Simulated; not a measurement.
Calculated with an electronic-structure code (gas phase, PBE0-D4/def2-TZVP geometries, no zero-point term in ΔE). CBS: MP2 limit from def2 TZ/QZ plus the TZ coupled-cluster correction, frozen cores. This one scheme is used for every species. Functionals use def2-TZVPP. Each species was taken in one conformer, which may not be the lowest.

Reaction (formal exchange of groups at the Si–O bond): `C#CO[SiH3]` + `N=CBO` → `N=C([SiH3])BO` + `C#CO`

`C#CO[SiH3]`:

Cartesian coordinates in Å:
```
C 1.575 0.928 -1.369
C 0.824 0.105 -0.925
O 0.021 -0.795 -0.464
Si -0.966 -0.515 0.869
H 2.244 1.650 -1.768
H -1.699 -1.785 1.047
H -1.880 0.611 0.568
H -0.119 -0.199 2.042
```

`N=CBO`:

Cartesian coordinates in Å:
```
N -0.697 0.869 -0.767
C 0.304 0.675 -0.006
B 0.444 -0.803 0.569
O -0.503 -1.671 0.190
H -0.756 1.825 -1.118
H 1.015 1.477 0.230
H 1.320 -1.168 1.297
H -1.126 -1.204 -0.395
```

`N=C([SiH3])BO`:

```xyz
11

N    -0.556    1.738   -0.655
C    -0.133    0.618   -0.199
Si   -1.119   -1.001   -0.367
B     1.269    0.639    0.522
O     1.716   -0.544    1.001
H    -1.471    1.643   -1.109
H    -0.357   -2.015   -1.141
H    -1.448   -1.569    0.967
H    -2.378   -0.665   -1.090
H     1.904    1.648    0.639
H     2.572   -0.492    1.433
```

`C#CO`:

Cartesian coordinates in Å:
```
C -0.638 0.420 0.809
C -0.083 -0.102 -0.115
O 0.451 -0.700 -1.140
H -1.124 0.886 1.631
H 1.394 -0.504 -1.185
```

CCSD(T)/CBS gives +112.5 kJ/mol.

**Question.** Another level gave +109.2 kJ/mol. Which?
A. PBE0-D4/def2-TZVPP
B. r2SCAN-D4/def2-TZVPP
C. HF/def2-TZVPP
D. CCSD/def2-TZVPP

**Answer.** B. r2SCAN-D4 109.2, CCSD/def2-TZVPP 114.8, HF/def2-TZVPP 128.5, PBE0-D4 102.9 kJ/mol.

Largest T1 diagnostic among the species: 0.014.

At CCSD(T), def2-SVP lies −5.6 kJ/mol from the extrapolated value and def2-TZVPP −0.4 kJ/mol. From PBE to PBE0 (25 % exact exchange), in def2-TZVPP and without D4, ΔE moves by +5.8 kJ/mol. The D4 term adds −3.5 kJ/mol with B3LYP and −2.0 kJ/mol with PBE0; it sums over pairs of atoms, weighted by their polarisabilities, and B3LYP, whose exchange is more repulsive, gets the larger term.

B3LYP here is the variant with VWN-RPA as its local correlation; programs differ in this.

CCSD(T)/CBS has its own doubt, a few kJ/mol and more with outer-core shells, so smaller differences from it don't rank the levels.

Wall-clock times of runs on species here (5 to 11 atoms): CCSD(T)/def2-SVP single point (4 runs), 0.3 to 5.5 s each; PBE0-D4/def2-TZVPP single point (4 runs), 0.45 to 3.3 s each; r2SCAN-D4/def2-TZVPP single point (4 runs), 1 to 4.3 s each; PBE0-D4/def2-TZVP relaxation (4 runs), 3.5 to 29 s each; CCSD(T)/def2-TZVPP single point (4 runs), 2.7 to 97 s each; PBE0-D4/def2-TZVP vibrational analysis (4 runs), 10 s to 3 min each. They ran on 2 to 4 threads of various AMD EPYC and Arm Neoverse processors. The hosts were shared, so the times are rough. The program was a development build.
